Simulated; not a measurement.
**Molecular dynamics of B$_{9}$HN$_{10}$**

Input:

```yaml
crystal:
  lattice:
    - [7.53, 0.0, 0.0]
    - [-3.765, 6.521171, 0.0]
    - [0.0, 0.0, 13.0]
  atoms:
    - { symbol: B, position: [-0.02362317, -0.00364805, 0.07673932] }
    - { symbol: "N", position: [0.20165231, 0.10298146, 0.09279128] }
    - { symbol: B, position: [-0.01331996, 0.33706691, 0.07266256] }
    - { symbol: "N", position: [0.20612919, 0.44858782, 0.07590212] }
    - { symbol: B, position: [-0.01609204, 0.66752561, 0.0658538] }
    - { symbol: "N", position: [0.20677707, 0.77905349, 0.06419412] }
    - { symbol: B, position: [0.32006442, -0.00329438, 0.07535513] }
    - { symbol: "N", position: [0.53989625, 0.11289301, 0.07575814] }
    - { symbol: B, position: [0.32130747, 0.34357949, 0.1059963] }
    - { symbol: "N", position: [0.54309375, 0.44848699, 0.0790745] }
    - { symbol: B, position: [0.31734501, 0.66663438, 0.06882532] }
    - { symbol: "N", position: [0.5401397, 0.77997999, 0.07118757] }
    - { symbol: B, position: [0.6510522, 0.00110561, 0.07245755] }
    - { symbol: "N", position: [0.8732376, 0.11268495, 0.07400395] }
    - { symbol: B, position: [0.65155458, 0.33759098, 0.0738307] }
    - { symbol: "N", position: [0.87352587, 0.44646987, 0.06708046] }
    - { symbol: B, position: [0.64971339, 0.66674673, 0.07076287] }
    - { symbol: "N", position: [0.87226251, 0.7785862, 0.06626202] }
    - { symbol: "N", position: [0.24232471, 0.20783566, 0.20078762] }
    - { symbol: H, position: [0.35261844, 0.18210948, 0.23278277] }
basis:
  ecutwfc: 420.0
kpoints:
  mp_grid: { grid: [2, 2, 1] }
hamiltonian:
  xc: pbe
scf:
  occupations: { method: fermi_dirac, width: 0.02 }
  lower_state_search: "off"
md:
  timestep: 0.5
  n_steps: 150
  ensemble: nvt_langevin
  temperature: 900.0
  initial_velocities: maxwell_boltzmann
  seed: 18307
  friction: 0.05
```

Launched with:

```bash
$ dft run input.yaml --threads 1 --pin off --max-ram 3072MiB --backend cpu --events-out ev --progress --plain --runs-dir out
```

It starts from a relaxed structure.

Output, in part (step lines):

```
md step     0: t =     0.00 fs  T =   855.0 K  F+E_penalty+E_count = -5278.97533813 eV  E_kin = 2.210346 eV  (8 SCF iters)
md step     1: t =     0.50 fs  T =   840.0 K  F+E_penalty+E_count = -5278.95501507 eV  E_kin = 2.171658 eV  (7 SCF iters)
md step     2: t =     1.00 fs  T =   816.1 K  F+E_penalty+E_count = -5278.90020463 eV  E_kin = 2.109761 eV  (7 SCF iters)
md step     3: t =     1.50 fs  T =   890.7 K  F+E_penalty+E_count = -5278.81274708 eV  E_kin = 2.302651 eV  (7 SCF iters)
md step     4: t =     2.00 fs  T =   800.9 K  F+E_penalty+E_count = -5278.69748493 eV  E_kin = 2.070510 eV  (7 SCF iters)
md step     5: t =     2.50 fs  T =   704.0 K  F+E_penalty+E_count = -5278.56896509 eV  E_kin = 1.819998 eV  (6 SCF iters)
md step     6: t =     3.00 fs  T =   677.0 K  F+E_penalty+E_count = -5278.43146541 eV  E_kin = 1.750298 eV  (5 SCF iters)
md step     7: t =     3.50 fs  T =   680.7 K  F+E_penalty+E_count = -5278.28535074 eV  E_kin = 1.759805 eV  (5 SCF iters)
[... lines left out ...]
md step   150: t =    75.00 fs  T =   889.3 K  F+E_penalty+E_count = -5276.86845066 eV  E_kin = 2.299009 eV  (7 SCF iters)
```

The steps, from the saved trajectory:

```json
{"time (fs)": "0.0", "T (K)": "855", "potential energy less start (eV)": "0.000"}
{"time (fs)": "2.5", "T (K)": "704", "potential energy less start (eV)": "0.406"}
{"time (fs)": "5.0", "T (K)": "509", "potential energy less start (eV)": "1.109"}
{"time (fs)": "7.5", "T (K)": "566", "potential energy less start (eV)": "1.522"}
{"time (fs)": "10.0", "T (K)": "569", "potential energy less start (eV)": "1.603"}
{"time (fs)": "12.5", "T (K)": "612", "potential energy less start (eV)": "1.477"}
{"time (fs)": "15.0", "T (K)": "700", "potential energy less start (eV)": "1.497"}
{"time (fs)": "17.5", "T (K)": "453", "potential energy less start (eV)": "1.602"}
{"time (fs)": "20.0", "T (K)": "490", "potential energy less start (eV)": "1.662"}
{"time (fs)": "22.5", "T (K)": "634", "potential energy less start (eV)": "1.480"}
{"time (fs)": "25.0", "T (K)": "610", "potential energy less start (eV)": "1.572"}
{"time (fs)": "27.5", "T (K)": "547", "potential energy less start (eV)": "1.733"}
{"time (fs)": "30.0", "T (K)": "587", "potential energy less start (eV)": "1.797"}
{"time (fs)": "32.5", "T (K)": "715", "potential energy less start (eV)": "1.486"}
{"time (fs)": "35.0", "T (K)": "785", "potential energy less start (eV)": "1.102"}
{"time (fs)": "37.5", "T (K)": "670", "potential energy less start (eV)": "1.097"}
{"time (fs)": "40.0", "T (K)": "542", "potential energy less start (eV)": "1.429"}
{"time (fs)": "42.5", "T (K)": "547", "potential energy less start (eV)": "1.561"}
{"time (fs)": "45.0", "T (K)": "780", "potential energy less start (eV)": "1.463"}
{"time (fs)": "47.5", "T (K)": "844", "potential energy less start (eV)": "1.692"}
{"time (fs)": "50.0", "T (K)": "742", "potential energy less start (eV)": "2.115"}
{"time (fs)": "52.5", "T (K)": "702", "potential energy less start (eV)": "2.317"}
{"time (fs)": "55.0", "T (K)": "695", "potential energy less start (eV)": "2.355"}
{"time (fs)": "57.5", "T (K)": "774", "potential energy less start (eV)": "2.250"}
{"time (fs)": "60.0", "T (K)": "806", "potential energy less start (eV)": "2.061"}
{"time (fs)": "62.5", "T (K)": "733", "potential energy less start (eV)": "1.896"}
{"time (fs)": "65.0", "T (K)": "771", "potential energy less start (eV)": "1.903"}
{"time (fs)": "67.5", "T (K)": "833", "potential energy less start (eV)": "1.959"}
{"time (fs)": "70.0", "T (K)": "903", "potential energy less start (eV)": "1.951"}
{"time (fs)": "72.5", "T (K)": "896", "potential energy less start (eV)": "2.013"}
{"time (fs)": "75.0", "T (K)": "889", "potential energy less start (eV)": "2.107"}
```

All steps were run. The mean temperature of the second half is 16 % below the set value. A run of 0.075 ps of so small a system gives no equilibrium averages. Limits of this set-up: slab without dipole correction, open-shell adsorbate without spin.

Mean squared displacements from the first frame to the last, about the centre of mass: B 0.01 Å², N 0.03 Å², H 0.00 Å².

Last frame:

```xyz
20
Lattice="7.5300 0.0000 0.0000 -3.7650 6.5212 0.0000 0.0000 0.0000 13.0000" Properties=species:S:1:pos:R:3
B -0.290 -0.030 1.053
N 1.087 0.628 1.423
B -1.337 2.198 0.906
N -0.124 2.912 0.946
B -2.587 4.295 0.834
N -1.432 5.046 0.732
B 2.345 -0.071 1.100
N 3.667 0.640 1.006
B 1.223 2.282 1.335
N 2.473 2.909 0.876
B -0.146 4.339 0.679
N 1.159 5.141 0.860
B 4.932 0.059 0.907
N 6.147 0.811 0.828
B 3.649 2.153 0.972
N 4.896 2.933 0.962
B 2.393 4.341 0.832
N 3.685 5.079 1.124
N 1.138 1.517 2.718
H 2.002 1.213 3.085
```

Time of the run: 16 min on 1 thread of Arm Neoverse V1, with other jobs on the host, peak memory 0.8 GiB.
